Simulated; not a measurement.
Ac III, 87 electrons, occupied as [Rn] 7d1 (not the ground configuration). Calculated with a radial shooting solver on a logarithmic mesh with Libxc functionals: Dirac Kohn-Sham, PBE, spin-unpolarised, spherical densities, finite nucleus; open shells fill j = l - 1/2 first; Fermi nuclear charge, rms radius 5.6697 fm.

Normalised radial functions P(r) = r R(r) (large component), r in bohr:

```
   r/bohr * 5p3/2, o 6s1/2, + 7d3/2 (the largest magnitude, 1.28, reaches the edge; | marks zero, & curves that meet)
 0.001099                             &o
 0.001537                             & o
 0.002134                             & o
 0.002986                             & o
 0.004145                             +*o
 0.005801                             +* o
 0.008052                             + &
  0.01127                             + o*
  0.01577                             &    *
  0.02189                           o +      *
  0.03063                          o  +       *
  0.04252                         o   |+     *
   0.0595                            o|+*
   0.0826                       *     |+ o
   0.1156                  *          |+   o
   0.1604                       *     + o
   0.2245                       o   + |        *
   0.3142                       o   + |               *
   0.4361                             &    o
   0.6103       *                     |  +       o
   0.8472  *                         o|  +
    1.186            o *             +|
    1.646          o             +*   |
    2.303                   o    +   *|
    3.197                          o +*
    4.474                             &      +
     6.26                             &         +
     8.69                             &     +
    12.16                             & +
    16.88                             &
```

5p3/2: eigenvalue -180.65 eV, 3 radial nodes at r = 0.0651, 0.184, 0.439 bohr, <r> = 0.828 bohr, 90 % of the charge inside 1.18 bohr. 6s1/2: eigenvalue -56.972 eV, 5 radial nodes at r = 0.0163, 0.0667, 0.172, 0.380, 0.837 bohr, <r> = 1.59 bohr, 90 % of the charge inside 2.26 bohr. 7d3/2: eigenvalue -7.272 eV, 4 radial nodes at r = 0.159, 0.431, 1.12, 3.29 bohr, <r> = 6.39 bohr, 90 % of the charge inside 8.90 bohr.

Time and hardware: the run behind this took 0.33 s of wall time on one thread (processor not recorded).
